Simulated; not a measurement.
Correlation energies from several functionals, in hartree. Species: In3+ [Kr] 4d10; Hg [Hg]; He [He]; B2+ [He] 2s1; Kr [Kr]. All-electron calculation, non-relativistic Kohn-Sham, exchange-only B88, spin-polarised, spherical densities, point nucleus. Program: a radial shooting solver on a logarithmic mesh with Libxc functionals. Every spin shell is full or empty, so the densities are truly spherical. Functionals are evaluated on that one density, not self-consistently.

functional     In3+       Hg         He        B2+       Kr
PW92        -4.5273  -8.3194   -0.11165   -0.18947  -3.2670
PZ          -4.5252  -8.3263   -0.11147   -0.18865  -3.2652
Chachiyo    -4.4688  -8.2278   -0.10861   -0.18593  -3.2194
PBE         -2.5194  -4.8996  -0.040881  -0.055328  -1.7615
P86         -2.8472  -5.5075  -0.042806  -0.057585  -2.0040
PW91        -2.7238  -5.2546  -0.044788  -0.065100  -1.9091
OP (B88)    -2.3324  -4.2537  -0.051022  -0.072810  -1.6878
TPSS        -2.5212  -4.8981  -0.042183  -0.053528  -1.7651
revTPSS     -2.5485  -4.9411  -0.045296  -0.056287  -1.7924
SCAN        -2.4970  -4.9425  -0.037673  -0.052881  -1.7585

Cost: 5 timed runs behind this needed 0.11 to 0.44 s of wall time each (median 0.26 s), on one thread (processor not recorded).
